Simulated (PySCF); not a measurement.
Isomers of C4H4FN3.

All values: PBE0/pcSseg-1 (PySCF) at GFN2-xTB geometries, gas phase, one conformer each.

Task: Rank by HOMO–LUMO gap, highest first.
A. `Cc1nncnc1F`
B. `[CH2:1]=[CH:2][n:3]1[cH:4][n:5][n:6][c:7]1[F:8]` with C1–C2–N3–C4 0°
C. `Cc1ncnnc1F`
D. `CC1=NN=C(F)N=C1`
E. `[CH2:1]=[CH:2][n:3]1[n:4][cH:5][c:6]([F:7])[n:8]1` with C1–C2–N3–N4 180°

Result: B (6.50 eV), E (5.89 eV), A (5.19 eV), C (5.06 eV), D (4.89 eV).

Task: Rank by the highest IAO charge on any atom, highest value first.
A. `c1(F)c(C)nncn1`
B. `CC1=NN=C(F)N=C1`
C. `[CH2:1]=[CH:2][n:3]1[n:4][cH:5][c:6]([F:7])[n:8]1` with C1–C2–N3–N4 180°
D. `[CH2:1]=[CH:2][n:3]1[cH:4][n:5][n:6][c:7]1[F:8]` with C1–C2–N3–C4 0°

Result: B (+0.497 e), D (+0.453 e), A (+0.408 e), C (+0.351 e).

Task: Rank by the lowest Hirshfeld charge on any atom, highest value first.
A. `[CH2:1]=[CH:2][n:3]1[cH:4][n:5][n:6][c:7]1[F:8]` with C1–C2–N3–C4 0°
B. `[CH2:1]=[CH:2][n:3]1[n:4][cH:5][c:6]([F:7])[n:8]1` with C1–C2–N3–N4 180°
C. `c1(C)nncnc1F`

Result: B (-0.136 e), C (-0.161 e), A (-0.175 e).

All values together:

```json
{"SMILES": "Cc1nncnc1F", "μ (D)": "1.67", "HOMO (eV)": "-7.29", "LUMO (eV)": "-2.10", "lowest IAO charge (e)": "-0.438 (C)", "highest IAO charge (e)": "+0.408 (C)", "lowest Hirshfeld charge (e)": "-0.161 (N)", "highest Hirshfeld charge (e)": "+0.160 (C)"}
{"SMILES": "C=Cn1ncc(F)n1", "μ (D)": "1.21", "HOMO (eV)": "-7.23", "LUMO (eV)": "-1.34", "lowest IAO charge (e)": "-0.327 (C)", "highest IAO charge (e)": "+0.351 (C)", "lowest Hirshfeld charge (e)": "-0.136 (N)", "highest Hirshfeld charge (e)": "+0.111 (C)"}
{"SMILES": "C=Cn1cnnc1F", "μ (D)": "5.43", "HOMO (eV)": "-7.82", "LUMO (eV)": "-1.33", "lowest IAO charge (e)": "-0.334 (C)", "highest IAO charge (e)": "+0.453 (C)", "lowest Hirshfeld charge (e)": "-0.175 (N)", "highest Hirshfeld charge (e)": "+0.176 (C)"}
{"SMILES": "Cc1ncnnc1F", "μ (D)": "3.22", "HOMO (eV)": "-7.28", "LUMO (eV)": "-2.21", "lowest IAO charge (e)": "-0.442 (C)", "highest IAO charge (e)": "+0.362 (C)", "lowest Hirshfeld charge (e)": "-0.141 (N)", "highest Hirshfeld charge (e)": "+0.139 (C)"}
{"SMILES": "Cc1cnc(F)nn1", "μ (D)": "4.25", "HOMO (eV)": "-7.26", "LUMO (eV)": "-2.38", "lowest IAO charge (e)": "-0.438 (C)", "highest IAO charge (e)": "+0.497 (C)", "lowest Hirshfeld charge (e)": "-0.158 (N)", "highest Hirshfeld charge (e)": "+0.195 (C)"}
```

Conformers: `[CH2:1]=[CH:2][n:3]1[n:4][cH:5][c:6]([F:7])[n:8]1` with C1–C2–N3–N4 180°; `[CH2:1]=[CH:2][n:3]1[cH:4][n:5][n:6][c:7]1[F:8]` with C1–C2–N3–C4 0°.

Cost: 5 timed runs behind this (PBE0/pcSseg-1 NMR shielding; inputs of 12 atoms) took 17 to 48 s of wall time each (median 37 s), on one thread of AMD EPYC 7R43 or Arm Neoverse N1 (where recorded). Some hosts were shared with other jobs, which can slow a run.
